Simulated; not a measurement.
Au III, 77 electrons, occupied as [Kr] 4d10 4f14 5s1.75 5p6 5d9 6s0.25 (fractional occupations, a model configuration). Calculated with a radial shooting solver on a logarithmic mesh with Libxc functionals: scalar-relativistic Kohn-Sham, PBE, spin-polarised, spherical densities, point nucleus; open shells are filled with parallel spins first (spin-orbit coupling, left out, can overturn this in heavy ions).

Normalised radial functions P(r) = r R(r), r in bohr:

r,5d down,6s up
0.001336,0.0000,0.0365
0.001811,0.0000,0.0447
0.002434,0.0001,0.0535
0.003273,0.0002,0.0627
0.004436,0.0004,0.0712
0.005964,0.0010,0.0767
0.008018,0.0022,0.0764
0.01087,0.0048,0.0660
0.01461,0.0101,0.0416
0.01964,0.0208,0.0012
0.02662,0.0419,-0.0530
0.03579,0.0785,-0.1021
0.04812,0.1358,-0.1190
0.06521,0.2130,-0.0703
0.08768,0.2809,0.0423
0.1179,0.2862,0.1532
0.1598,0.1568,0.1427
0.2148,-0.1075,-0.0362
0.2888,-0.3750,-0.2259
0.3914,-0.4123,-0.1670
0.5262,-0.0979,0.1467
0.7075,0.4110,0.3757
0.9588,0.8181,0.2027
1.289,0.8993,-0.2705
1.733,0.7112,-0.6700
2.349,0.4181,-0.7334
3.158,0.1835,-0.5032
4.246,0.0544,-0.2201
5.754,0.0089,-0.0524
7.736,0.0007,-0.0063

5d down: eigenvalue -27.834 eV, 2 radial nodes at r = 0.193, 0.559 bohr, <r> = 1.48 bohr, 90 % of the charge inside 2.27 bohr. 6s up: eigenvalue -23.468 eV, 5 radial nodes at r = 0.0198, 0.0794, 0.205, 0.464, 1.10 bohr, <r> = 2.41 bohr, 90 % of the charge inside 3.48 bohr.

Time and hardware: the run behind this took 0.28 s (wall time) on one thread (processor not recorded).
